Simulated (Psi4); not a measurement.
HgI (SMILES [I][Hg]), doublet, geometry from GFN2-xTB (such geometries of metal compounds can be far from the true shape) (the spin is typed, not shown lowest) (core potentials on Hg, I).

Psi4 was given this input:
```
memory 2 GB

molecule mol {
0 2
Hg   -0.000000   -0.000000   -1.184662
I     0.000000    0.000000    1.788169
}

set {
  basis def2-sv(p)
  reference uks
}

energy('b3lyp')
print_variables()
```

Predict the number of basis functions from B3LYP/def2-SV(P) in Psi4.

51

Estimate the nuclear repulsion energy that B3LYP/def2-SV(P) returns for this input.

89.0022 Eh

Give the <S^2> at the level B3LYP/def2-SV(P).

0.754

What dipole moment does B3LYP/def2-SV(P) give?

2.30 D

These values belong to the state on which the SCF converged, which isn't shown to be the lowest.
